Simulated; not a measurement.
`C#[C][AlH][CH3]`. Total charge 0; spin multiplicity 1.

Cartesian coordinates in Å:
```
C -0.601 -2.455 -1.079
C -0.533 -1.476 -0.369
Al -0.424 0.072 0.748
C 0.691 1.558 0.176
H -0.662 -3.318 -1.703
H -1.253 0.062 2.097
H 1.737 1.243 0.096
H 0.397 1.902 -0.821
H 0.648 2.412 0.857
```

List the harmonic frequencies (cm⁻¹, unscaled) at PBE0-D4/def2-TZVP. (An estimate is asked.)

The program gave: 15, 115, 182, 278, 397, 546, 615, 668, 671, 713, 750, 761, 1220, 1437, 1440, 1935, 2122, 3037, 3109, 3135, 3456.

Wall time of a run on this molecule: PBE0-D4/def2-TZVP vibrational analysis, 1.9 min. It ran on 2 threads of AMD EPYC 7R13. Shared host; development build.
